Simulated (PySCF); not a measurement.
Magnetic susceptibility: SMILES CCB(Cl)Cl, C2H5BCl2

Cartesian coordinates in Å; atom numbers follow the order of the lines, from 1:
```xyz
10

B     0.6003    1.1350    0.5750
Cl    2.3181    1.1541    0.5630
Cl   -0.2294    2.6360    0.5022
C    -0.1975   -0.2418    0.5864
C    -0.3751   -0.7889   -0.8435
H    -1.1887   -0.1239    1.0276
H     0.3315   -0.9980    1.1695
H    -0.9181   -1.7297   -0.8168
H    -0.9332   -0.0839   -1.4543
H     0.5921   -0.9588   -1.3091
```

Level of theory: GIAO KT1/def2-SVP magnetisability, rotational g tensor and spin-rotation constants, non-relativistic, gas phase in PySCF 2.14.0. Geometry: GFN2-xTB.

Question: What are the magnetisability and the molar susceptibility?

Answer: Isotropic -1128 × 10⁻³⁰ J/T², or -67.9 × 10⁻⁶ cm³/mol; principal values -1242, -1084, -1057 × 10⁻³⁰ J/T², anisotropy 174 × 10⁻³⁰ J/T² (root of half the summed squared differences of the principal values). The susceptibility is in cgs units.

Question: Split it along the inertial axes a, b, c into diamagnetic and paramagnetic parts about the centre of mass, with the quadrupole moment.

Answer: 
| axis | χ (10⁻⁶ cm³/mol) | diamagnetic (10⁻⁶ cm³/mol) | paramagnetic (10⁻⁶ cm³/mol) | summed x² of all electrons (Å²) | quadrupole Θ (D Å) |
| --- | --- | --- | --- | --- | --- |
| a | -66.7 | -450.7 | 384.0 | 111.9 | +0.74 |
| b | -63.7 | -559.5 | 495.9 | 86.2 | -0.82 |
| c | -73.4 | -840.7 | 767.3 | 20.0 | +0.08 |

Anisotropies 2χaa − χbb − χcc = +3.8 and 2χbb − χaa − χcc = +12.8 × 10⁻⁶ cm³/mol. Θ is traceless in Buckingham's convention.

Question: And the rotational g tensor?

Answer: 
| axis | rotational constant (GHz) | g | nuclear part | electronic part |
| --- | --- | --- | --- | --- |
| a | 2.9639 | -0.0158 | 0.5190 | -0.5348 |
| b | 2.5925 | -0.0163 | 0.5876 | -0.6039 |
| c | 1.5143 | -0.0030 | 0.5429 | -0.5458 |

Asymmetric top; isotopes 11B, 12C, 35Cl, 1H; no vibrational averaging.

The PySCF run behind this (10 atoms in its input) took 9.8 s of wall time on one thread of Arm Neoverse V1, with a peak memory of 0.43 GiB. The host was shared with other jobs.
